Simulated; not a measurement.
CH$_{3}$NSiTe (`C1=N[SiH2][Te]1`). Charge 0, multiplicity 1. Te: def2 effective core potential.

Cartesian coordinates in Å:
```
C 0.697 1.074 0.329
N 0.138 0.796 -0.771
Si -0.553 -0.775 -0.369
Te 0.479 -0.423 1.891
H 1.262 1.991 0.525
H 0.010 -1.878 -1.184
H -2.034 -0.785 -0.421
```

(1) What are the harmonic wavenumbers in cm⁻¹ at PBE0-D4/def2-TZVP (finite differences of forces, unscaled)? (Best estimate.)

(2) Is this a minimum?

(3) Give the ideal-gas thermochemistry at 298.15 K and 1 bar (rigid rotor, harmonic oscillator; point group Cs, symmetry number 1).

(4) And at 400, 500, 600, 800 and 1000 K?

Answers

(1) Computed: 252, 329, 341, 512, 577, 656, 748, 789, 869, 943, 1251, 1610, 2239, 2255, 3076.

(2) Yes, all 15 modes are real.

(3) Zero-point energy 98.4 kJ/mol; H(298) − E = 113.7 kJ/mol; entropy 313.1 J/(mol·K), of which translation 173.9, rotation 112.1, vibration 27.0; G(298) − E = 20.3 kJ/mol.

(4) 
```
T (K)  H − E (kJ/mol)  S (J/mol/K)  G − E (kJ/mol)
  400           122.5        338.3           -12.9
  500           132.3        360.2           -47.8
  600           143.1        379.8           -84.8
  800           166.7        413.7          -164.3
 1000           192.3        442.3          -250.0
```

Wall-clock times of runs on this molecule (7 atoms): PBE0-D4/def2-TZVP relaxation, 21 s; PBE0-D4/def2-TZVP vibrational analysis, 76 s. They ran on 2 threads of Intel Xeon 6975P-C. The hosts were shared with other jobs. The program was a development build.
